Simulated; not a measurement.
Reactions of `B[Si](C)(N)O`.

Program: an electronic-structure code. Geometries: PBE0-D4/def2-TZVP. ΔE: electronic, gas phase. CCSD(T)/CBS adds triple-zeta CCSD(T) − MP2 to the extrapolated MP2 energy (def2 sets, frozen cores). This one scheme is used for every species. Scalar relativity is left out up to krypton. One conformer a species, not always the lowest.

(1) Order these by ΔE at CCSD(T)/CBS, lowest first. (An estimate is asked.)
A. `B[Si](C)(N)O` + `CN([SiH3])[SiH3]` → `BN(C)[SiH3]` + `C[Si](N)(O)[SiH3]`
B. `B[Si](C)(N)O` + `FB(S)O[SiH3]` → `BOB(F)S` + `C[Si](N)(O)[SiH3]`
C. `B[Si](C)(N)O` + `N=C=N` → `BN=C=N` + `C[SiH](N)O`
D. `B[Si](C)(N)O` + `C[NH][ZnH]` → `B[N](C)[ZnH]` + `C[SiH](N)O`
E. `B[Si](C)(N)O` + `NC(=O)S` → `BNC(=O)S` + `C[SiH](N)O`
F. `B[Si](C)(N)O` + `CB[SiH2]SC` → `C[Si](C)(N)O` + `BS[SiH2]BC`

Largest T1 diagnostic: 0.017, for `N=C=N`.

Answers

(1) D (-46.4 kcal/mol), F (-44.2 kcal/mol), E (-37.7 kcal/mol), C (-34.6 kcal/mol), A (-27.9 kcal/mol), B (-11.8 kcal/mol).

Wall times of runs on species here: PBE0-D4/def2-TZVP vibrational analysis (12 runs), 10 s to 4.3 min each. They ran on 2 to 4 threads of various AMD EPYC, Arm Neoverse and Intel Xeon processors (where recorded). Some shared hosts; development build.
